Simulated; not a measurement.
Results of a calculation; reference values are marked as such.
Species: Cr I. Configuration: [Ar] 3d5 4s1 (the NIST ground configuration). Level of theory: scalar-relativistic Kohn-Sham, SCAN, spin-polarised, spherical densities, finite nucleus; open shells are filled with parallel spins first; meta-GGA in the generalised Kohn-Sham scheme; Fermi nuclear charge, rms radius 3.6452 fm (a radial shooting solver on a logarithmic mesh with Libxc functionals).

Normalised radial functions P(r) = r R(r), r in bohr:

r	3p up	4s up	3d up
0.003682	0.0022	0.0236	0.0000
0.004871	0.0037	0.0302	0.0000
0.006497	0.0064	0.0385	0.0000
0.008597	0.0108	0.0480	0.0001
0.01147	0.0183	0.0592	0.0001
0.01517	0.0304	0.0707	0.0003
0.02023	0.0505	0.0818	0.0007
0.02677	0.0813	0.0892	0.0015
0.03571	0.1293	0.0894	0.0033
0.04725	0.1965	0.0774	0.0070
0.06301	0.2885	0.0475	0.0147
0.08338	0.3953	-0.0014	0.0294
0.1103	0.4994	-0.0649	0.0567
0.1471	0.5620	-0.1284	0.1061
0.1947	0.5209	-0.1585	0.1835
0.2597	0.3134	-0.1228	0.2999
0.3436	-0.0616	-0.0110	0.4458
0.4582	-0.5464	0.1468	0.6098
0.6063	-0.9445	0.2559	0.7447
0.8087	-1.0970	0.2282	0.8095
1.07	-0.9450	0.0416	0.7755
1.427	-0.6108	-0.2453	0.6624
1.888	-0.3043	-0.4930	0.5177
2.518	-0.1082	-0.6071	0.3650
3.332	-0.0272	-0.5545	0.2335
4.409	-0.0041	-0.3895	0.1284
5.88	-0.0003	-0.1953	0.0561
7.78	0.0000	-0.0690	0.0189
10.38	0.0000	-0.0151	0.0043
13.73	0.0000	-0.0020	0.0006

3p up: eigenvalue -48.154 eV, 1 radial node at r = 0.330 bohr, <r> = 0.966 bohr, 90 % of the charge inside 1.49 bohr. 4s up: eigenvalue -4.941 eV, 3 radial nodes at r = 0.0828, 0.351, 1.12 bohr, <r> = 3.22 bohr, 90 % of the charge inside 4.88 bohr. 3d up: eigenvalue -3.897 eV, 0 radial nodes, <r> = 1.47 bohr, 90 % of the charge inside 2.69 bohr.

Empty levels of this run are not shown, since the potential may be unsettled where no density lies.

The run behind this took 0.25 s of wall time on one thread (processor not recorded).
